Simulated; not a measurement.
A set of 12 reactions (redistribution), with CCSD(T)/CBS values in kJ/mol:

```csv
reaction,ΔE
`CB([SeH])[SeH]` + `C[O][GaH][OH]` → `C[O][GaH][SeH]` + `CB(O)[SeH]`,-91.4
`C[SiH2][SiH2]Cl` + `[CH2]1[CH2][GeH2]1` → `[SiH3][SiH2]Cl` + `[CH3][GeH]1[CH2][CH2]1`,11.6
`CO[SiH](N)O[SiH3]` + `CBN` → `N[SiH](N)O[SiH3]` + `CBOC`,33.6
`[SiH3][O][GaH2]` + `O/C(Cl)=C/[SiH3]` → `O/C(Cl)=[CH]/[GaH2]` + `[SiH3]O[SiH3]`,-26.9
`[F][Zn][CH2]BCl` + `NC[SiH3]` → `[F][Zn][CH2][SiH3]` + `NCBCl`,12.2
`[CH3][Sn]([F])([F])[Cl]` + `Cl[SiH2]O[SiH2]Cl` → `[F][Sn]([F])([Cl])[Cl]` + `C[SiH2]O[SiH2]Cl`,39.6
`N[SiH2][SiH](O)F` + `F[SiH2][SeH]` → `N[SiH2][SiH2][SeH]` + `O[SiH](F)F`,-49.2
`C[SiH](F)CO` + `CC(O)O[SiH3]` → `OC[SiH](O)F` + `CC(C)O[SiH3]`,-128.0
`[CH3][In]([CH3])[OH]` + `[NH2][AlH][SiH3]` → `[CH3][InH][CH3]` + `[NH2][AlH][SiH2]O`,-11.4
`CO[Si]([SiH3])(Cl)Cl` + `NC1O[SiH2]O1` → `CO[Si](N)([SiH3])Cl` + `ClC1O[SiH2]O1`,64.0
`[SiH3][GeH2][GeH2][GeH3]` + `C[SiH](O)[GaH2]` → `C[SiH]([GaH2])[GeH2][GeH3]` + `[OH][GeH2][SiH3]`,76.9
`N[SiH2][SiH](O)F` + `[SiH3]/N=C\S` → `N[SiH2][SiH](F)S` + `O/C=N/[SiH3]`,10.1
```

Computed with an electronic-structure code on PBE0-D4/def2-TZVP structures; ΔE is electronic, products minus reactants. CCSD(T)/CBS adds triple-zeta CCSD(T) − MP2 to the extrapolated MP2 energy (def2 sets, frozen cores). This one scheme is used for every species. Double bonds are as drawn, so ΔE can hold a change between cis and trans. Functionals use def2-TZVPP. B3LYP here is the variant with VWN-RPA as its local correlation; programs differ in this. Elements past krypton have def2 core potentials. For Ga, Ge, In, Se, Sn outer-core shells are correlated without core-valence functions, which leaves a few kJ/mol of doubt a bond. Scalar relativity is left out up to krypton. Each species was taken in one conformer, which may not be the lowest.

Problem. Give the mean, mean absolute and largest difference (level minus CCSD(T)/CBS, kJ/mol) for: PBE-D4, r2SCAN-D4, ωB97X-V, B2PLYP, PBE, PBE0, B3LYP, HF/def2-TZVPP, MP2/def2-TZVPP, CCSD(T)/def2-TZVPP, MP2/def2-QZVPP, SCS-MP2/def2-QZVPP, MP2/CBS(def2), CCSD/CBS(def2). (Best estimate.)

Solution. Computed: 
```json
{"level": "PBE-D4", "mean": "0.9", "mean absolute": "5.8", "largest": "17.0"}
{"level": "r2SCAN-D4", "mean": "-0.2", "mean absolute": "3.9", "largest": "8.7"}
{"level": "ωB97X-V", "mean": "-0.6", "mean absolute": "4.4", "largest": "-10.5"}
{"level": "B2PLYP", "mean": "0.1", "mean absolute": "1.9", "largest": "-5.6"}
{"level": "PBE", "mean": "0.9", "mean absolute": "6.3", "largest": "18.8"}
{"level": "PBE0", "mean": "-0.9", "mean absolute": "5.6", "largest": "14.1"}
{"level": "B3LYP", "mean": "-0.3", "mean absolute": "3.7", "largest": "-13.4"}
{"level": "HF/def2-TZVPP", "mean": "-4.8", "mean absolute": "7.5", "largest": "-23.8"}
{"level": "MP2/def2-TZVPP", "mean": "0.4", "mean absolute": "2.6", "largest": "6.6"}
{"level": "CCSD(T)/def2-TZVPP", "mean": "-0.3", "mean absolute": "1.8", "largest": "-4.6"}
{"level": "MP2/def2-QZVPP", "mean": "0.6", "mean absolute": "2.1", "largest": "6.9"}
{"level": "SCS-MP2/def2-QZVPP", "mean": "0.2", "mean absolute": "1.8", "largest": "-4.8"}
{"level": "MP2/CBS(def2)", "mean": "0.7", "mean absolute": "2.3", "largest": "6.5"}
{"level": "CCSD/CBS(def2)", "mean": "-0.7", "mean absolute": "1.4", "largest": "-3.7"}
```

The largest T1 diagnostic in the set is 0.015, for `[F][Zn][CH2][SiH3]` (customary mark 0.02).

CCSD(T)/CBS is a level of theory with its own doubt, and the functionals carry their triple-zeta basis error, so these figures describe this set and don't rank the functionals.

Wall times of runs on species here (5 to 16 atoms): PBE-D4/def2-TZVPP single point (47 runs), 1.1 to 15 s each on 2 to 4 threads, plus one NVIDIA H100 GPU for 5 of the runs; r2SCAN-D4/def2-TZVPP single point (47 runs), 2 to 21 s each on 2 to 4 threads, plus one NVIDIA H100 GPU for 5 of the runs; wB97X-V/def2-TZVPP single point (47 runs), 2.5 to 40 s each on 2 to 4 threads, plus one NVIDIA H100 GPU for 5 of the runs; PBE0-D4/def2-TZVP relaxation (47 runs), 6.5 s to 3.2 min each on 2 to 4 threads, plus one NVIDIA H100 GPU for 9 of the runs; CCSD(T)/def2-QZVPP single point (2 runs), 30 to 33 s each on one NVIDIA H100 GPU, with 2 threads; PBE0-D4/def2-TZVP vibrational analysis (31 runs), 30 s to 7.8 min each on 2 to 4 threads, plus one NVIDIA H100 GPU for 3 of the runs. They ran on various AMD EPYC, Arm Neoverse and Intel Xeon processors (where recorded). Some hosts and some GPUs were shared, and the program was a development build.
